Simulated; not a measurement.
```yaml
crystal:
  periodic: [false, false, false]
  atoms:
    - {symbol: W, position_ang: [0.616145, -0.019624, -1.761221]}
    - {symbol: S, position_ang: [0.375195, 0.000162, 1.789383]}
    - {symbol: C, position_ang: [-0.754219, -1.372586, 2.157360]}
    - {symbol: C, position_ang: [-0.702558, 1.419014, 2.136909]}
    - {symbol: H, position_ang: [-1.680636, -1.294327, 1.554714]}
    - {symbol: H, position_ang: [-1.004980, -1.393771, 3.236761]}
    - {symbol: H, position_ang: [-0.222651, -2.305446, 1.888982]}
    - {symbol: H, position_ang: [-1.631798, 1.365829, 1.535912]}
    - {symbol: H, position_ang: [-0.951352, 1.465802, 3.215942]}
    - {symbol: H, position_ang: [-0.137262, 2.327458, 1.854120]}
    - {symbol: C, position_ang: [0.723208, -0.034801, -3.797107]}
    - {symbol: O, position_ang: [0.782960, -0.043393, -4.960347]}
    - {symbol: C, position_ang: [2.361008, -0.035373, -0.699992]}
    - {symbol: O, position_ang: [3.373617, -0.045123, -0.123580]}
    - {symbol: C, position_ang: [-1.240374, 0.011557, -0.947982]}
    - {symbol: O, position_ang: [-2.329056, 0.029131, -0.516097]}
    - {symbol: C, position_ang: [0.638869, 2.041143, -1.700124]}
    - {symbol: O, position_ang: [0.644339, 3.201053, -1.618859]}
    - {symbol: C, position_ang: [0.582896, -2.079187, -1.671278]}
    - {symbol: O, position_ang: [0.556661, -3.237531, -1.573497]}
basis:
  gaussian: {orbitals: def2-TZVP, initial_orbitals: start.molden}
magnetization: {spin_polarized: true, initial_magnetization: 2}
hamiltonian: {xc: pbe0, dispersion: d4}
scf: {omitted_lower_state_checks: [starts]}
output: {orbitals: {seedname: orbitals}}
```

The file start.molden holds the orbitals of an earlier run on this structure, at another level or in another basis.

```sh
$ dft run in.yaml --threads 4 --pin off --events-out ev --progress --plain --max-ram 6963MiB
```

(1) Does this run fit into the memory that it is given?

Results:

(1) No. It has 485 basis functions, and the program plans for 8 GiB where 7 GiB are given.

The PBE0-D4/def2-TZVP single point behind this (20 atoms in its input) lasted 12 s of wall time on 4 threads of Arm Neoverse V2. The host was shared with other jobs. The program was a development build.
